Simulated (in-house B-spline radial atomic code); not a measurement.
Spin-orbit splittings of orbital energies (j = l + 1/2 less j = l - 1/2) and ratios of mean radii (lower j over upper j) along the 16-electron series, configuration [Ne] 3s2 3p4. Computed with a B-spline radial code for spherical atoms: Dirac-Hartree-Fock, average of the configuration, finite nuclei.

| ion | Z | splitting of 3p (eV) | radius ratio of 3p | splitting of 2p (eV) | radius ratio of 2p |
| --- | --- | --- | --- | --- | --- |
| Os60+ | 76 | 408.55 | 0.93458 | 1567.89 | 0.88521 |
| Ir61+ | 77 | 435.09 | 0.93258 | 1666.3 | 0.88179 |
| Pt62+ | 78 | 463.05 | 0.93052 | 1769.82 | 0.87829 |
| Au63+ | 79 | ? | ? | ? | ? |
| Hg64+ | 80 | ? | ? | ? | ? |
| Tl65+ | 81 | ? | ? | ? | ? |
| Pb66+ | 82 | 590.46 | 0.92186 | 2239.94 | 0.8636 |
| Bi67+ | 83 | 626.57 | 0.91957 | 2372.78 | 0.85974 |
| Po68+ | 84 | 664.55 | 0.91723 | 2512.31 | 0.8558 |
| At69+ | 85 | 704.47 | 0.91484 | 2658.86 | 0.85178 |
| Rn70+ | 86 | 746.42 | 0.9124 | 2812.68 | 0.84768 |

Task: Fill in the row of Au63+.

Result: splitting of 3p (eV): 492.5; radius ratio of 3p: 0.92843; splitting of 2p (eV): 1878.7; radius ratio of 2p: 0.87473.

Task: Fill in the row of Hg64+.

Result: splitting of 3p (eV): 523.5; radius ratio of 3p: 0.92629; splitting of 2p (eV): 1993.17; radius ratio of 2p: 0.87109.

Task: Fill in the row of Tl65+.

Result: splitting of 3p (eV): 556.13; radius ratio of 3p: 0.9241; splitting of 2p (eV): 2113.5; radius ratio of 2p: 0.86738.

Task: With what power of Z does the column «splitting of 3p (eV)» change over this range?

Result: A fit of the logarithm of its size against log Z from Z = 76 to 86 has slope 4.87. An unscreened hydrogenic electron would give 4 at low Z; screening and relativity both raise the apparent power.

Timing: 11 timed runs behind this needed 0.3 to 0.52 s of wall time each (median 0.38 s), on one thread (processor not recorded).
